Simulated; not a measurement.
Results of a calculation; reference values are marked as such.
All-electron atom: Am31+ in [Kr] 4d10 4f14 5s2 5p2. Level of theory: scalar-relativistic Kohn-Sham, LB94 model potential, spin-polarised, spherical densities, finite nucleus; open shells are filled with parallel spins first (spin-orbit coupling, left out, can overturn this in heavy ions); Fermi nuclear charge, rms radius 5.9048 fm (a radial shooting solver on a logarithmic mesh with Libxc functionals).

X-ray form factor f0, the Fourier transform of the density (f0(0) = 64):

| sin(theta)/lambda (1/angstrom) | f0 (electrons) |
|---|---|
| 0.05 | 63.890 |
| 0.1 | 63.563 |
| 0.15 | 63.025 |
| 0.2 | 62.286 |
| 0.25 | 61.358 |
| 0.3 | 60.258 |
| 0.4 | 57.616 |
| 0.5 | 54.523 |
| 0.6 | 51.147 |
| 0.8 | 44.152 |
| 1 | 37.570 |
| 1.25 | 30.609 |
| 1.5 | 25.215 |
| 2 | 18.344 |

The calculation behind this took 0.32 s on one thread (processor not recorded).
